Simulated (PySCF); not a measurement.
Screening by computed properties: pick the candidate that meets the target.

Each SMILES stands for a single optimised conformer of the isolated species, non-relativistic unless stated; the electronic structure was computed with PySCF and density fitting.

The conformers computed, where there is a choice (atom-mapped SMILES and torsion angles):
- `[H]/[N:1]=[CH:2]/[C@@H:3]1[CH+:4][CH:5][CH2:6][O:7]1`: N1–C2–C3–C4 -51°
- `[CH3:1][CH:2][C@H:3]([CH3:4])[C:5]#[N:6]`: C1–C2–C3–C4 -154°
- `[CH3:1][C:2]#[C:3][SiH:4][N:5]([SiH3:6])[CH:7]=[O:8]`: C3–Si4–N5–Si6 -11°, Si4–N5–C7–O8 -2°
- `[CH2:1][C@@H:2]([NH2:3])[C:4]#[C:5][CH3:6]`: H–N3–C2–C1 -53°, H–N3–C2–C1 66°
- `[F:1][C:2]([F:3])([F:4])[C:5]1=[C:6]([Cl:7])[O:8][CH:9][CH2:10]1`: F1–C2–C5–C6 121°

Question: Wanted: smallest rotational constant above 1.6 GHz (GFN2-xTB) and isotropic g value below 2.0034 (unrestricted B3LYP/pcH-1, mean-field spin–orbit), at GFN2-xTB geometries. Which candidate meets both?
A. `[CH2][C@@H](N)C#CC` [radical]
B. `C[CH][C@H](C)C#N` [radical]
C. `C(#C[SiH]N(C=O)[SiH3])C` [radical]
D. `[H]/N=C/[C@@H]1[CH+][CH]CO1` [radical]
E. `FC(F)(F)C1=C(Cl)O[CH]C1` [radical]

Answer: B. Computed values:
```
                              species  smallest rotational constant  isotropic g value
    C(#C[SiH]N(C=O)[SiH3])C [radical]                     0.620 GHz            2.00219
    FC(F)(F)C1=C(Cl)O[CH]C1 [radical]                     0.692 GHz            2.00291
         [CH2][C@@H](N)C#CC [radical]                     1.560 GHz            2.00235
[H]/N=C/[C@@H]1[CH+][CH]CO1 [radical]                     1.718 GHz            2.00397
           C[CH][C@H](C)C#N [radical]                     1.963 GHz            2.00261
```

Timing: 5 timed runs behind this (inputs of 13 to 16 atoms) took 32 to 98 s of wall time each (median 43 s), on one thread of Arm Neoverse V1 or Arm Neoverse V2. The hosts were shared with other jobs, which can slow a run.
